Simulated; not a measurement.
The numbers below are computed, except where a source is named.
Problem. These are the eigenvalues of the occupied orbitals of an atom or ion with whole-number occupations (hartree). Level of theory: scalar-relativistic Kohn-Sham, PBE, spin-unpolarised, spherical densities, point nucleus (a radial shooting solver on a logarithmic mesh with Libxc functionals).

1s: -5391.409
2s: -1046.445
2p: -834.5519
3s: -272.1227
3p: -214.6202
3d: -172.3674
4s: -73.27507
4p: -54.60220
4d: -38.49931
4f: -22.31869
5s: -17.27860
5p: -11.28428
5d: -5.74804
6s: -2.83158
6p: -1.47740
5f: -0.74677

Which element is it, and in what charge state? The configuration may be excited.

Solution. Z = 101, mendelevium, charge +2: Md2+ in [Rn] 5f13. The list shows which subshells hold electrons but not how many an open one holds; the 1s level, -5391.4 hartree, gives Z - s = 103.8 by -(Z - s)^2/2, which with screening and relativity narrows Z to a few neighbours, and the depths of the outer levels then fix element, charge and occupations together.

The calculation behind this took 0.24 s (wall time) on one thread (processor not recorded).
